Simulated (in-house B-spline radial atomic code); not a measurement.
Whole-atom quantities along the 23-electron series, configuration 1s2 2s2 2p6 3s2 3p6 3d3/2(4) 3d5/2(1). Breit and QED terms are first order and not part of the total energy; the density at the nucleus is averaged over the nuclear charge. Computed with a radial B-spline atomic code at the basis-set limit: Dirac-Hartree-Fock, jj configuration that fills j = l - 1/2 first, finite nuclei.

For ions that NIST doesn't list, the configuration is carried over from the isoelectronic series.

```tsv
ion	Z	E/Z² (Eh)	Σ<r²> (bohr²)	n(0)/Z³ (bohr⁻³)	Lamb diamagnetic shielding (ppm)	repulsion over attraction	Breit energy (eV)	vacuum polarisation (eV)
Pu71+	94	-2.7381	0.29537	7.5558	10908.5	0.044653	956.07	-244.57
Am72+	95	-2.7494	0.28724	7.9402	11109.1	0.044034	992.46	-260.43
Cm73+	96	-2.761	0.27939	8.4384	11315.2	0.043419	1030.06	-277.65
Bk74+	97	-2.7727	0.27182	8.8903	11525.4	0.042814	1068.78	-295.76
Cf75+	98	-2.7846	0.2645	9.3428	11740.1	0.042217	1108.7	-314.98
Es76+	99	-2.7967	0.25743	9.8476	11960.4	0.041625	1149.9	-335.58
Fm77+	100	-2.809	0.2506	10.352	12185.8	0.041041	1192.38	-357.44
Md78+	101	-2.8216	0.24399	10.925	12417.4	0.040462	1236.25	-380.93
No79+	102	-2.8344	0.2376	11.537	12655.1	0.039888	1281.52	-406.05
Lr80+	103	?	?	?	?	?	?	?
Rf81+	104	-2.8607	0.22542	12.823	13149.5	0.038757	1376.45	-461.37
Db82+	105	-2.8742	0.21962	13.567	13407.7	0.038198	1426.29	-492.12
Sg83+	106	-2.8881	0.214	14.364	13673.5	0.037643	1477.77	-525.08
Bh84+	107	?	?	?	?	?	?	?
Hs85+	108	-2.9168	0.20326	16.164	14230.4	0.036543	1586.01	-598.47
Mt86+	109	-2.9315	0.19814	17.035	14520.3	0.036002	1642.76	-638.52
Ds87+	110	-2.9466	0.19317	18.015	14820.3	0.035464	1701.5	-681.74
Rg88+	111	-2.9622	0.18834	19.155	15131.8	0.034925	1762.39	-728.69
Cn89+	112	-2.9781	0.18366	20.321	15453.1	0.034391	1825.37	-778.81
Fl91+	114	-3.0112	0.17469	22.941	16131.2	0.03333	1958.2	-890.83
Mc92+	115	-3.0284	0.1704	24.462	16490.4	0.0328	2028.38	-953.8
Lv93+	116	?	?	?	?	?	?	?
Ts94+	117	-3.0643	0.16216	27.759	17249.5	0.031749	2176.62	-1094.13
Og95+	118	-3.0831	0.15821	29.633	17652.8	0.031225	2255.09	-1172.95
```

Problem. Fill in the row of Lr80+.

Solution. E/Z² (Eh): -2.8474; Σ<r²> (bohr²): 0.23141; n(0)/Z³ (bohr⁻³): 12.129; Lamb diamagnetic shielding (ppm): 12898.5; repulsion over attraction: 0.039321; Breit energy (eV): 1328.2; vacuum polarisation (eV): -432.64.

Problem. Fill in the row of Bh84+.

Solution. E/Z² (Eh): -2.9023; Σ<r²> (bohr²): 0.20855; n(0)/Z³ (bohr⁻³): 15.218; Lamb diamagnetic shielding (ppm): 13947.4; repulsion over attraction: 0.037091; Breit energy (eV): 1530.98; vacuum polarisation (eV): -560.41.

Problem. Fill in the row of Lv93+.

Solution. E/Z² (Eh): -3.0461; Σ<r²> (bohr²): 0.16622; n(0)/Z³ (bohr⁻³): 26.022; Lamb diamagnetic shielding (ppm): 16862.1; repulsion over attraction: 0.032275; Breit energy (eV): 2101.07; vacuum polarisation (eV): -1021.11.

Problem. With what power of Z does the column «Breit energy (eV)» change over this range?

Solution. A fit of the logarithm of its size against log Z from Z = 94 to 118 has slope 3.76.

Run times: 24 timed runs behind this needed 0.23 to 0.53 s of wall time each (median 0.36 s), on one thread (processor not recorded).
